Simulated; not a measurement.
Basis-set extrapolation for C2H7AlS (`[CH3][AlH][CH2]S`) (PBE0-D4/def2-TZVP geometry, frozen core). Multiplicity 1, RHF reference.

|  | def2-TZVPP | def2-QZVPP |
| --- | --- | --- |
| HF | -719.308728 | -719.330910 |
| MP2 correlation | -0.620687 | -0.664771 |
| CCSD(T) correlation | -0.701816 | not run |

Energies in hartree. Use E(X) = E(∞) + A·exp(−7.88·√X) for Hartree–Fock and E(X) = E(∞) + B·X^(−2.97) for correlation, with X = 3 and 4, and add CCSD(T) minus MP2 of the smaller set to the MP2 limit.

Question: What is the CCSD(T) energy at the basis-set limit?

Answer: HF limit: -719.330910 + (-0.022182) × 0.13774 = -719.33397. MP2 limit: -0.664771 + (-0.044084) × 0.74074 = -0.69743. Higher-order term: -0.701816 − (-0.620687) = -0.08113. Total: -720.11253 hartree, 64.0 kcal/mol below CCSD(T)/def2-TZVPP.

Wall times of runs on this molecule (11 atoms): PBE0-D4/def2-TZVPP single point, 5 s; CCSD(T)/def2-TZVPP single point, 8 min. They ran on 2 threads of Arm Neoverse V1. The hosts were shared with other jobs. The program was a development build.
